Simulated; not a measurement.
All-electron atom: Np III in [Rn] 5f5 (the NIST ground configuration). Calculated with a radial shooting solver on a logarithmic mesh with Libxc functionals: scalar-relativistic Kohn-Sham, LDA (Slater exchange, Perdew-Wang correlation), spin-unpolarised, spherical densities, finite nucleus; Fermi nuclear charge, rms radius 5.7436 fm.

X-ray form factor f0, the Fourier transform of the density (f0(0) = 91):

| sin(theta)/lambda (1/angstrom) | f0 (electrons) |
|---|---|
| 0.05 | 89.960 |
| 0.1 | 87.093 |
| 0.15 | 83.013 |
| 0.2 | 78.404 |
| 0.25 | 73.792 |
| 0.3 | 69.474 |
| 0.4 | 62.035 |
| 0.5 | 55.938 |
| 0.6 | 50.753 |
| 0.8 | 42.315 |
| 1 | 35.884 |
| 1.25 | 29.681 |
| 1.5 | 24.732 |
| 2 | 17.901 |

The calculation behind this took 0.19 s of wall time on one thread (processor not recorded).
